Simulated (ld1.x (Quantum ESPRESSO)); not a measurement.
Plane-wave convergence, TM potential for Fr (Z = 87)

francium, norm-conserving Troullier–Martins (Kleinman–Bylander form), made with ld1.x (Quantum ESPRESSO) 7.5 (PW91, fully relativistic). Core [Xe] 4f14 5d10, reference 6s2 6p6 7s1 7p0. Waves: 6s (bound): rc 2.90 bohr; 6p (bound): rc 2.60 bohr; 6d channel at 0.5 Ry: rc 2.70 bohr. Local part: all-electron potential smoothed inside 2.00 bohr (lloc = -2). Core correction: a·sin(br)/r model core inside 1.90 bohr.

Open shells are filled in proportion to 2j + 1 (rel_dist='average').

Occupied shells without a wave of their own: 7s. They enter only through the test configuration that unscreens the potential, and ld1.x also counts them in the model core charge.

The pseudo-atom Hamiltonian at the reference potential is diagonalised in spherical Bessel functions j_l(qr) that vanish at 20 bohr, with q² up to the cutoff. All-electron valence levels (Ry): 6s -2.0817, 7s -0.1602, 6p1/2 -1.1474, 7p1/2 -0.0568, 6p3/2 -0.8121, 7p3/2 -0.0427.

Task: How do the lowest levels (Ry) of each channel move with the cutoff, and are there ghosts?

Result:

```csv
cutoff (Ry),s #1,s #2,s #3,p1/2 #1,p1/2 #2,p3/2 #1,p3/2 #2,d3/2 #1,d3/2 #2,d5/2 #1,d5/2 #2,f #1,Σ f·Δε (mRy)
8,-2.0733,-0.1821,-0.0031,-1.1386,-0.0568,-0.7972,-0.0416,-0.0207,0.0587,-0.0154,0.0634,0.0743,96.8
10,-2.0789,-0.1825,-0.0034,-1.1392,-0.0569,-0.8022,-0.0418,-0.0207,0.0586,-0.0154,0.0634,0.0743,64.1
15,-2.0805,-0.1839,-0.0040,-1.1459,-0.0570,-0.8111,-0.0420,-0.0209,0.0585,-0.0155,0.0633,0.0743,10.7
18,-2.0810,-0.1849,-0.0043,-1.1469,-0.0570,-0.8114,-0.0420,-0.0209,0.0585,-0.0155,0.0633,0.0743,5.2
21,-2.0814,-0.1851,-0.0044,-1.1471,-0.0570,-0.8114,-0.0420,-0.0209,0.0585,-0.0155,0.0633,0.0743,3.7
25,-2.0816,-0.1851,-0.0044,-1.1472,-0.0570,-0.8117,-0.0421,-0.0209,0.0585,-0.0155,0.0633,0.0743,2.0
35,-2.0816,-0.1852,-0.0044,-1.1474,-0.0570,-0.8121,-0.0421,-0.0209,0.0585,-0.0155,0.0633,0.0743,0.1
40,-2.0817,-0.1852,-0.0044,-1.1474,-0.0570,-0.8121,-0.0421,-0.0209,0.0585,-0.0155,0.0633,0.0743,0.1
400,-2.0817,-0.1852,-0.0044,-1.1474,-0.0570,-0.8121,-0.0421,-0.0209,0.0585,-0.0155,0.0633,0.0743,0.0
```

Result: no extra level below or beside the all-electron valence levels (s, p1/2, p3/2, d3/2, d5/2, f tested); 10 mRy is reached at 18 Ry and 1 mRy at 30 Ry.

The potential misses its own reference levels by up to 0.3 eV. ld1.x takes every shell without a wave as core, so the model core holds the 7s electrons as well and exchange and correlation see them twice. This cancels in the reference configuration, but the file is broken for other ones, and its errors say nothing about a proper core correction. Its largest configuration-test error is -641 meV.

Run time: the run behind this took 5.7 s on one thread (processor not recorded).
